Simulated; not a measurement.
Q: Isoelectronic series with 32 electrons, each ion in its NIST ground configuration. Calculated with a radial shooting solver on a logarithmic mesh with Libxc functionals: Dirac Kohn-Sham, BLYP, spin-unpolarised, spherical densities, finite nucleus; open shells are shared between the two j in proportion to 2j + 1; Fermi nuclear charge, rms radius of each element as measured or else 0.836 A^(1/3) + 0.57 fm. Total energies (hartree) and orbital eigenvalues (hartree):

ion        configuration  E (hartree)      4p3/2      4p1/2      4s1/2      3d5/2
Ge     [Ar] 3d10 4s2 4p2  -2099.32205   -0.13700   -0.14395   -0.42866   -1.06359
Rb5+   [Ar] 3d10 4s2 4p2  -2974.80958   -2.73864   -2.78620   -3.43852   -6.36923
Mo10+  [Ar] 3d10 4s2 4p2  -4019.02741   -7.17697   -7.30862   -8.31786  -14.81082
Ag15+  [Ar] 3d10 4s2 4p2  -5235.06970  -13.28309  -13.56327  -14.93291  -26.14090
Te20+  [Ar] 3d10 4s2 4p2  -6627.29615  -21.02187  -21.54165  -23.28008  -40.29488
La25+  [Ar] 3d10 4s2 4p2   -8201.1298  -30.38608  -31.26946  -33.38810  -57.24610
Ho35+  [Ar] 3d10 4s2 4p2  -11920.9821  -54.01266  -56.16626  -59.08952  -99.49675
Hf40+  [Ar] 3d10 4s2 4p2  -14084.1797  -68.29932  -71.46997  -74.82266  -124.7882
Ir45+  [Ar] 3d10 4s2 4p2  -16463.9806  -84.25716  -88.79472  -92.59867  -152.8564
Pb50+  [Ar] 3d10 4s2 4p2  -19073.8633  -101.9066  -108.2538  -112.5329  -183.7030
Fr55+  [Ar] 3d10 4s2 4p2  -21930.0990  -121.2707  -129.9865  -134.7652  -217.3305
U60+   [Ar] 3d10 4s2 4p2  -25053.0714  -142.3750  -154.1652  -159.4683  -253.7414
Bk65+  [Ar] 3d10 4s2 4p2  -28469.2504  -165.2470  -181.0073  -186.8620  -292.9376

Estimate the row of Sm30+ ([Ar] 3d10 4s2 4p2).

A: E (hartree) -9963.0730; 4p3/2 -41.37966; 4p1/2 -42.79112; 4s1/2 -45.30383; 3d5/2 -76.98202.

Cost: 14 timed runs behind this took 0.11 to 0.16 s of wall time each (median 0.12 s), on one thread (processor not recorded).
